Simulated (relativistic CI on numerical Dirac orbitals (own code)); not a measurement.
# Level scheme of Mt⁵⁷⁺

Calculated at this level of theory: Dirac-Coulomb-Breit CI, separate exchange-only KLI orbitals for each configuration, a model potential for QED, unscaled Slater integrals (own radial code, finite nucleus).

Configuration list (outside the closed core [Ar] 3d10 4p6 4d10): 4s2 4f6, 4s2 4f5 5s, 4s2 4f4 5s2, 4s 4f7, 4f8, 4s2 4f5 6s, 4f6 5s2. Levels of other configurations are missing.

The lowest level is 4s2 4f6 3P_0, with 46 % of that term; Hund's rules for 4s2 4f6 give 7F with J = 0, of which the calculation keeps J, while another term leads.

| No. | Configuration | Term | J | E (cm⁻¹) | % | Next component (%) | Landé g |
| --- | --- | --- | --- | --- | --- | --- | --- |
| 1 | 4s2 4f6 | 3P | 0 | 0 | 46 | 37 5D |  |
| 2 | 4s2 4f6 | 5D | 1 | 249883 | 55 | 23 7F | 1.491 |
| 3 | 4s2 4f6 | 3H | 6 | 328708 | 21 | 20 3K | 1.030 |
| 4 | 4s2 4f6 | 5D | 2 | 333977 | 21 | 18 7F | 1.204 |
| 5 | 4s2 4f6 | 3F | 3 | 364885 | 18 | 15 3G | 1.116 |
| 6 | 4s2 4f6 | 3G | 4 | 388484 | 16 | 15 3H | 1.085 |
| 7 | 4s2 4f6 | 3H | 5 | 391961 | 18 | 16 3I | 1.067 |
| 8 | 4s2 4f6 | 7F | 0 | 529256 | 53 | 20 3P |  |
| 9 | 4s2 4f6 | 5D | 2 | 539149 | 32 | 30 7F | 1.302 |
| 10 | 4s2 4f6 | 5G | 6 | 570864 | 28 | 22 5L | 1.077 |
| 11 | 4s2 4f6 | 7F | 3 | 580110 | 36 | 18 3G | 1.194 |
| 12 | 4s2 4f6 | 3K | 7 | 600081 | 30 | 26 5L | 1.038 |
| 13 | 4s2 4f6 | 7F | 1 | 603057 | 25 | 20 3P | 1.081 |
| 14 | 4s2 4f6 | 7F | 4 | 604694 | 30 | 22 3H | 1.139 |
| 15 | 4s2 4f6 | 3I | 5 | 610606 | 21 | 21 7F | 1.105 |
| 16 | 4s2 4f6 | 3M | 10 | 619109 | 33 | 24 1N | 1.029 |
| 17 | 4s2 4f6 | 3I | 5 | 625863 | 20 | 16 3H | 1.016 |
| 18 | 4s2 4f6 | 1L | 8 | 632798 | 25 | 25 3K | 1.023 |
| 19 | 4s2 4f6 | 3F | 2 | 633637 | 24 | 23 5D | 1.066 |
| 20 | 4s2 4f6 | 3F | 3 | 647869 | 22 | 15 5H | 1.025 |
| 21 | 4s2 4f6 | 5H | 4 | 650200 | 18 | 15 3F | 1.001 |
| 22 | 4s2 4f6 | 5G | 2 | 655957 | 25 | 18 3P | 1.073 |
| 23 | 4s2 4f6 | 3M | 9 | 656769 | 29 | 21 3L | 1.034 |
| 24 | 4s2 4f6 | 3H | 6 | 662900 | 22 | 20 1I | 1.041 |
| 25 | 4s2 4f6 | 3G | 4 | 666777 | 25 | 17 1G | 1.043 |
| 26 | 4s2 4f6 | 3H | 5 | 673532 | 27 | 18 5H | 1.067 |
| 27 | 4s2 4f6 | 5G | 3 | 676558 | 20 | 19 5H | 0.992 |
| 28 | 4s2 4f6 | 3I | 6 | 677670 | 31 | 22 3H | 1.047 |
| 29 | 4s2 4f6 | 3K | 7 | 683406 | 28 | 21 3L | 1.016 |
| 30 | 4s2 4f6 | 3L | 8 | 686722 | 30 | 21 3M | 1.023 |

Energies count from the lowest computed level.

The mean weight of the leading LS term, summed over parents, in these 30 levels is 28 %, and that of the leading jj configuration (from the same eigenvectors) 95 %, so jj coupling describes them better and the LS labels are nominal.

At this charge energies of transitions that change n are usually good to better than 1 %, and those within a shell (Δn = 0) to a few per cent.

LS names give the leading component of a level, which can be under half, so a name can repeat, a term be missing and a line seem to break the LS rules.

Cost: the run behind this needed 2.6 s on one thread (processor not recorded).
